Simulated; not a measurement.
Values are calculated unless marked as measured or tabulated.
Effect of the nuclear size on neutral tennessine, [Rn] 5f14 6d10 7s2 7p5. Code: a radial shooting solver on a logarithmic mesh with Libxc functionals. Model: Dirac Kohn-Sham, BLYP, spin-unpolarised, spherical densities, finite nucleus; open shells are shared between the two j in proportion to 2j + 1; Fermi nuclear charge, rms radius 6.13 fm. The rms radius is varied about that value; shifts are against it.

| rms radius (fm) | total energy shift (eV) | density at nucleus (e/bohr^3) | 1s1/2 shift (meV) | 2s1/2 shift (meV) | 6s1/2 shift (meV) | 6p1/2 shift (meV) | 7s1/2 shift (meV) | 7p1/2 shift (meV) | 7p3/2 shift (meV) |
|---|---|---|---|---|---|---|---|---|---|
| 5.1728 | -1340 | 6.633e+07 | -461000 | -105000 | -596 | -109 | -98.4 | -11.5 | 3.94 |
| 5.5896 | -753 | 6.115e+07 | -260000 | -59100 | -335 | -61.4 | -55.3 | -6.50 | 2.22 |
| 6.1289 | 0 | 5.553e+07 | 0.000 | 0.000 | 0.000 | 0.000 | 0.000 | 0.000 | 0.000 |
| 6.5395 | 572 | 5.187e+07 | 197000 | 44700 | 254 | 46.8 | 41.9 | 4.96 | -1.69 |
| 7.3547 | 1700 | 4.585e+07 | 588000 | 133000 | 755 | 140 | 124 | 14.8 | -5.05 |

Slopes of the eigenvalues against <r^2> in GHz/fm^2, as finite differences over the two radii next to the reference (eigenvalue slopes, not the field-shift constants of lines): 1s1/2 9590000, 2s1/2 2180000, 6s1/2 12400, 6p1/2 2270, 7s1/2 2040, 7p1/2 240, 7p3/2 -82.2.

Run times: 5 timed runs behind this took 0.42 to 0.43 s of wall time each (median 0.42 s), on one thread (processor not recorded).
